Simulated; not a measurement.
Calculated with an electronic-structure code (gas phase, PBE0-D4/def2-TZVP geometries, no zero-point term in ΔE). CBS: MP2 limit from def2 TZ/QZ plus the TZ coupled-cluster correction, frozen cores. Functionals use def2-TZVPP. Each species was taken in one conformer, which may not be the lowest.

`C=C(F)[SiH](O)F` + `NC(F)[SiH3]` → `N[C@@H](F)[Si@@H](O)F` + `C=C(F)[SiH3]`  (redistribution)

| level | ΔE (kcal/mol) |
| --- | --- |
| B2PLYP | -0.9 |
| r2SCAN | -0.9 |
| CCSD(T)/def2-TZVPP | -0.7 |
| MP2/def2-QZVPP | -0.9 |

What does CCSD(T)/CBS give? (Estimate.)

The calculation gave: -0.8 kcal/mol. The listed levels differ from it by -0.1, -0.1, 0.1, -0.1 kcal/mol.

Largest T1 diagnostic among the species: 0.013.

CCSD(T)/CBS has its own doubt, a few kJ/mol and more with outer-core shells, so smaller differences from it don't rank the levels.

Wall-clock times of runs on species here: CCSD(T)/def2-TZVPP single point (4 runs), 56 s to 4.9 min each. They ran on 2 to 4 threads of Arm Neoverse V1 or Arm Neoverse V2. Shared hosts; development build.
